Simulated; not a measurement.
The gradient vanishes at this geometry of InH2(NH2) (point group Cs).

```xyz
6

In     0.3999     0.8119     0.0000
H      2.1357     0.6189     0.0000
H     -0.4211     2.3391     0.0000
N     -0.8709    -0.8639     0.0000
H     -0.6218    -1.4529    -0.8051
H     -0.6218    -1.4529     0.8051
```
Charge 0, spin multiplicity 1.

Task: Minimum or saddle, according to PBE-D3(BJ)/def2-TZVP with def2 ECPs, restricted as run?

Result: First-order saddle, 378i cm⁻¹. Modes (cm⁻¹): 378i, 367, 472, 494, 571, 666 (the lowest ones). The lowest imaginary mode moves mainly H6, H5, H2, H3. Stepping along it and relaxing lowers the energy by 9.18 kcal/mol: the bonds are kept, in a shape that is trigonal planar (that point against this one: In–N 2.03 against 2.10 Å; sorted bond angles differing by up to 16°; H–In–N–H torsions 0/180° against 55/125°), and the point group is then C2v (minimum). The finite-difference Hessian keeps the D3 coordination weights fixed.
